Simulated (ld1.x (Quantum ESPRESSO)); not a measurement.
## francium (Fr) PAW: all-electron and pseudo phase curves

- Element: francium
- Generator: ld1.x (Quantum ESPRESSO) 7.5
- Type: PAW
- Functional: BLYP
- Relativity: fully relativistic
- Frozen core: [Rn]
- Valence charge: 1
- Reference configuration: 6d1 7s0 7p0
- Partial waves: 7s (bound, empty): rcut 3.35, rcutus 4.35 bohr; 7s channel at 0.45 Ry: rcut 3.35, rcutus 4.35 bohr; 7p (bound, empty): rcut 3.45, rcutus 4.55 bohr; 7p channel at 4.4 Ry: rcut 3.45, rcutus 4.55 bohr; 6d (bound): rcut 4.35, rcutus 4.75 bohr; 6d channel at 5 Ry: rcut 4.35, rcutus 4.75 bohr
- Local potential: all-electron potential smoothed inside 4.10 bohr (lloc = -2)
- Core correction: Bessel-smoothed model core inside 2.15 bohr
- Augmentation charge: BESSEL, radius 3.25 bohr

Open shells are filled in proportion to 2j + 1 (rel_dist='average').

The phase is arctan(r·u′/u) with u = r·R(r), unwrapped; energies in Ry, scanned from -2 to 5 Ry. A pole is an energy at which the radial function vanishes at the test radius. The pseudo phase is shifted by a multiple of π to meet the all-electron one at the reference energy, and phase errors are pseudo minus all-electron; the curves can meet again beyond the range given. Levels narrower than the energy grid can be missing from the lists of poles.

```tsv
channel	radius (bohr)	reference energy (Ry)	poles, all-electron	poles, pseudo	unbroken range about the reference energy with phases within 0.05 rad	phase error 1 Ry above the reference energy (rad)
s	5.16	-0.18	0.30, 2.62	0.30, 2.26	below 1.1	-0.004
p1/2	5.16	-0.07	-1.17, 0.72, 3.18	0.58, 2.74, 4.45	-1.1 to 0.5	-0.134
p3/2	5.16	-0.06	-0.81, 0.95, 3.54	0.47, 2.65, 3.87	-0.6 to 0.1	-1.083
d3/2	5.16	-0.04	0.23, 1.93, 4.72	-0.07, 1.47, 4.74	0.0 to 0.0	+1.859
d5/2	5.16	-0.04	0.27, 2.00, 4.82	0.51, 4.82	-0.2 to 0.0	+1.311
```

The ghost test of this file was not conclusive.

Phases in the p3/2 channel:

| E (Ry) | all-electron | pseudo |
| --- | --- | --- |
| -2.00 | 1.424 | -1.714 |
| -1.76 | 1.413 | -1.724 |
| -1.52 | 1.397 | -1.737 |
| -1.28 | 1.375 | -1.753 |
| -1.04 | 1.328 | -1.774 |
| -0.80 | -1.630 | -1.804 |
| -0.56 | -1.816 | -1.850 |
| -0.32 | -1.920 | -1.936 |
| -0.08 | -2.167 | -2.167 |
| 0.16 | -3.316 | -3.571 |
| 0.40 | -4.364 | -4.621 |
| 0.64 | -4.594 | -4.909 |
| 0.88 | -4.691 | -5.438 |
| 1.12 | -4.755 | -7.079 |
| 1.36 | -4.816 | -7.548 |
| 1.60 | -4.898 | -7.684 |
| 1.84 | -5.072 | -7.750 |
| 2.08 | -5.935 | -7.791 |
| 2.32 | -7.395 | -7.821 |
| 2.56 | -7.654 | -7.846 |
| 2.80 | -7.744 | -7.868 |
| 3.04 | -7.792 | -7.891 |
| 3.28 | -7.826 | -7.924 |
| 3.52 | -7.852 | -8.031 |
| 3.76 | -7.875 | -10.929 |
| 4.00 | -7.900 | -11.028 |
| 4.24 | -7.928 | -11.068 |
| 4.48 | -7.967 | -11.108 |
| 4.72 | -8.033 | -11.166 |
| 4.96 | -8.196 | -11.285 |

Run time: the run behind this needed 2.5 s (wall time) on one thread (processor not recorded).
